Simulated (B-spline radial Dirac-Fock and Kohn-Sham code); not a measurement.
**The N4-O23O23 Auger spectrum of Sg⁴⁺**

System: the Sg⁴⁺ ion, 1s2 2s2 2p6 3s2 3p6 3d10 4s2 4p6 4d10 4f14 5s2 5p6 5d10 5f14 6s2 6p6 6d2 (predicted ground configuration).

These are calculated numbers from an atomic code on a B-spline grid; the model is Dirac-Fock energy differences between relaxed states, corrected for Breit and QED terms. The two-hole levels come from diagonalising the Coulomb interaction among the jj configurations; intensities are independent-particle Coulomb rates. Kinetic energies are from the vacuum level. Electron correlation is not included. Open outer shells are spectators and are not coupled to the holes.

| kinetic energy (eV) | J | leading jj holes (weight) | leading LS term (weight) | intensity (%) |
| --- | --- | --- | --- | --- |
| 252.3 | 0 | O2O2 (1.00) | ³P0 (0.65) | 31.4 |
| 397.0 | 2 | O2O3 (1.00) | ¹D2 (0.68) | 51.5 |
| 400.3 | 1 | O2O3 (1.00) | ³P1 (1.00) | 3.1 |
| 535.1 | 0 | O3O3 (1.00) | ¹S0 (0.65) | 1.7 |
| 542.0 | 2 | O3O3 (1.00) | ³P2 (0.68) | 12.3 |

The strongest line, by its leading LS label ¹D2, lies at 397.0 eV. The mean weight of the leading component is 1.00 in jj and 0.73 in LS coupling, so jj labels describe these levels better.
